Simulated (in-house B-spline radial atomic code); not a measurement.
A calculation on the californium ion Cf⁸⁺: its settings, and results tabulated from the run. All numbers are computed (scalar-relativistic (X2C) LDA exchange-only, spin-polarised, spherical fractional occupations; Fermi nucleus of rms radius 5.84348 fm) with a B-spline radial code for spherical atoms, not measured.

Command:
```bash
python run_scf.py task.json out
```
Settings (nuclear radius in fm, mass in u):
```
Z                98
configuration    [Rn] 5f4
hamiltonian      x2c
method           lda,
spin_polarised   True
nucleus          fermi
rms_radius       5.84348
atomic_mass      251.07959
speed_of_light   137.035999084
```

Output (hartree, bohr):
```
 radial grid: 67 intervals, B-splines of order 8, outer radius 22.069 bohr

 iter        energy (Eh)    residual
    1      -32887.301733    1.87e+00
    2      -32904.835720    6.58e-01
    3      -32911.974643    1.79e-01
    4      -32912.383217    5.17e-02
    5      -32912.416157    1.93e-02
    6      -32912.422075    3.96e-03
    7      -32912.422339    1.03e-03
    8      -32912.422354    2.52e-05
    9      -32912.422354    1.96e-06
   10      -32912.422354    8.15e-08

 total energy                    -32912.42235
 kinetic                           41838.9989
 electron-nucleus                 -86020.5873
 Hartree                           11783.6711
 exchange-correlation               -514.5051

 orbital      occ     eigenvalue          <r>       <r^2>       <1/r>       r_max
 1s up      1.000     -4954.9809    0.0114261 0.000191265     162.707    0.006107
 1s down    1.000     -4954.9810    0.0114261 0.000191265     162.707    0.006107
 2s up      1.000      -953.0366     0.050928  0.00315102     39.3643      0.0435
 2s down    1.000      -953.0350    0.0509279    0.003151     39.3644      0.0435
 2p up      3.000      -782.4612    0.0484101  0.00289486     27.0227     0.03709
 2p down    3.000      -782.4597    0.0484098  0.00289482     27.0228     0.03708
 3s up      1.000      -249.1183     0.133684   0.0206272     13.7087      0.1245
 3s down    1.000      -249.0920     0.133679   0.0206258     13.7095      0.1245
 3p up      3.000      -202.2402      0.13869   0.0224498      10.502       0.128
 3p down    3.000      -202.2129     0.138684   0.0224482     10.5026       0.128
 3d up      5.000      -161.9634     0.127752   0.0190771     9.37453      0.1053
 3d down    5.000      -161.9411     0.127744   0.0190749      9.3751      0.1053
 4s up      1.000       -69.2704     0.288944   0.0944423     5.74609      0.2765
 4s down    1.000       -69.2511     0.288951   0.0944429     5.74541      0.2765
 4p up      3.000       -53.8778     0.312355    0.110971     4.63602      0.2969
 4p down    3.000       -53.8596     0.312333    0.110947     4.63596      0.2969
 4d up      5.000       -38.7445     0.324827    0.121413      4.0966      0.3009
 4d down    5.000       -38.7242     0.324755    0.121344       4.097      0.3009
 5s up      1.000       -19.4840     0.588061    0.386673     2.56347      0.5642
 5s down    1.000       -19.3957     0.587065    0.385408     2.56999      0.5636
 5p up      3.000       -14.4926     0.659065    0.487261      2.1099       0.626
 5p down    3.000       -14.3855     0.657878    0.485629     2.11538       0.625
 4f up      7.000       -23.7490     0.315708     0.11593     3.74163      0.2574
 4f down    7.000       -23.7209     0.315586    0.115806     3.74227      0.2575
 5d up      5.000        -9.3223     0.756966    0.648295     1.76471      0.6999
 5d down    5.000        -9.2011     0.756036    0.647108      1.7685      0.6984
 6s up      1.000        -6.2094      1.19846     1.59455      1.1568       1.139
 6s down    1.000        -6.1099      1.20533     1.61291     1.14761       1.142
 6p up      3.000        -4.7568      1.39333     2.15686    0.949297       1.315
 6p down    3.000        -4.6819      1.40474      2.1917    0.938924       1.322
 5f up      4.000        -4.5578     0.962107     1.07073     1.34166      0.8255
```

Time taken, with all properties: 0.51 s on 1 thread of Arm Neoverse N1, on a shared host.

One-electron X2C: radii and densities carry no picture-change correction, so inner-shell <1/r> comes out high (for 1s by about 2 % at Z = 33, 5 % at 54, 10 % at 75, 30 % at 118) and <r> low.
